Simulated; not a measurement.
A relaxation, step by step

CH4BBrF2, closed shell, PBE0-D4/def2-TZVP. Settings:

```yaml
hamiltonian: {xc: pbe0, dispersion: d4}
relax: {f_tol: 0.005, max_steps: 200}
```

Start, a step off a saddle point along its unstable mode:

```
9
angstrom
B -0.9725 0.1308 -0.0731
C 0.9361 -0.0155 -0.1234
F -1.3356 -0.5280 -1.1937
F -1.1565 1.4673 -0.0357
H 0.2100 -0.3476 0.5735
Br -1.4251 -0.8576 1.7036
H 1.3595 -0.9833 -0.3635
H 1.5174 0.5756 0.5736
H 0.8664 0.5582 -1.0613
```

| step | energy less the last (meV) | largest force component (eV/Å) |
| --- | --- | --- |
| 1 | 1445.3 | 2.822 |
| 2 | 1094.1 | 1.918 |
| 3 | 741.1 | 1.462 |
| 4 | 410.8 | 1.209 |
| 5 | 214.2 | 0.596 |
| 6 | 75.5 | 0.446 |
| 7 (rejected trial) | 80.0 | 1.286 |
| 8 | 35.6 | 0.350 |
| 9 | 11.4 | 0.182 |
| 10 | 2.9 | 0.122 |
| 11 | 1.9 | 0.106 |
| 12 | 1.3 | 0.086 |
| 13 | 0.5 | 0.057 |
| 14 | 0.4 | 0.052 |
| 15 | 0.1 | 0.022 |
| 16 | 0.0 | 0.015 |
| 17 | 0.0 | 0.005 |

Step 4, positions (Å) and forces (eV/Å):

```tsv
atom	x	y	z	Fx	Fy	Fz
B1	-1.306	0.082	0.064	-0.991	0.505	-0.729
C2	1.198	-0.013	-0.166	-0.713	-0.378	0.811
F3	-1.404	-0.554	-1.096	0.085	0.057	0.356
F4	-1.232	1.407	0.042	0.051	-0.342	0.123
H5	0.355	-0.341	0.543	1.209	0.288	-0.687
Br6	-1.945	-0.784	1.653	0.048	-0.106	0.175
H7	1.680	-0.943	-0.469	0.042	0.148	-0.058
H8	1.850	0.607	0.452	0.006	-0.038	-0.176
H9	0.805	0.539	-1.023	0.262	-0.134	0.185
```

Step 5, positions (Å) and forces (eV/Å):

```json
{"atom": "B1", "x": "-1.499", "y": "0.108", "z": "0.049", "Fx": "0.092", "Fy": "-0.070", "Fz": "0.131"}
{"atom": "C2", "x": "1.248", "y": "-0.024", "z": "-0.155", "Fx": "-0.366", "Fy": "-0.241", "Fz": "0.482"}
{"atom": "F3", "x": "-1.422", "y": "-0.540", "z": "-1.081", "Fx": "-0.393", "Fy": "-0.350", "Fz": "-0.299"}
{"atom": "F4", "x": "-1.253", "y": "1.390", "z": "0.040", "Fx": "-0.323", "Fy": "0.465", "Fz": "0.184"}
{"atom": "H5", "x": "0.441", "y": "-0.345", "z": "0.537", "Fx": "0.596", "Fy": "0.131", "Fz": "-0.318"}
{"atom": "Br6", "x": "-1.999", "y": "-0.787", "z": "1.667", "Fx": "-0.140", "Fy": "0.068", "Fz": "-0.095"}
{"atom": "H7", "x": "1.738", "y": "-0.936", "z": "-0.486", "Fx": "0.202", "Fy": "0.052", "Fz": "-0.067"}
{"atom": "H8", "x": "1.907", "y": "0.610", "z": "0.432", "Fx": "0.199", "Fy": "0.004", "Fz": "-0.098"}
{"atom": "H9", "x": "0.840", "y": "0.524", "z": "-1.003", "Fx": "0.134", "Fy": "-0.059", "Fz": "0.080"}
```

Step 11, positions (Å) and forces (eV/Å):

```json
{"atom": "B1", "x": "-1.878", "y": "0.155", "z": "0.023", "Fx": "-0.056", "Fy": "0.034", "Fz": "-0.041"}
{"atom": "C2", "x": "1.529", "y": "-0.070", "z": "-0.116", "Fx": "0.106", "Fy": "0.008", "Fz": "-0.009"}
{"atom": "F3", "x": "-1.831", "y": "-0.500", "z": "-1.108", "Fx": "0.013", "Fy": "-0.046", "Fz": "-0.031"}
{"atom": "F4", "x": "-1.662", "y": "1.445", "z": "0.021", "Fx": "0.020", "Fy": "0.043", "Fz": "0.023"}
{"atom": "H5", "x": "0.872", "y": "-0.450", "z": "0.670", "Fx": "0.036", "Fy": "0.034", "Fz": "-0.068"}
{"atom": "Br6", "x": "-2.302", "y": "-0.748", "z": "1.642", "Fx": "0.008", "Fy": "-0.026", "Fz": "0.044"}
{"atom": "H7", "x": "2.064", "y": "-0.905", "z": "-0.572", "Fx": "-0.060", "Fy": "0.028", "Fz": "0.027"}
{"atom": "H8", "x": "2.252", "y": "0.620", "z": "0.324", "Fx": "-0.076", "Fy": "-0.034", "Fz": "-0.014"}
{"atom": "H9", "x": "0.957", "y": "0.453", "z": "-0.885", "Fx": "0.009", "Fy": "-0.040", "Fz": "0.070"}
```

Last step (17):

B1  (-1.924, 0.167, 0.007)
C2  (1.562, -0.078, -0.105)
F3  (-1.894, -0.488, -1.126)
F4  (-1.727, 1.461, 0.005)
H5  (0.924, -0.461, 0.692)
Br6  (-2.272, -0.750, 1.638)
H7  (2.084, -0.909, -0.577)
H8  (2.286, 0.617, 0.319)
H9  (0.962, 0.441, -0.853)
(Å)

Hardware: 8 CPU threads of an AMD EPYC 7R43, shared host. Wall time about 32 s.
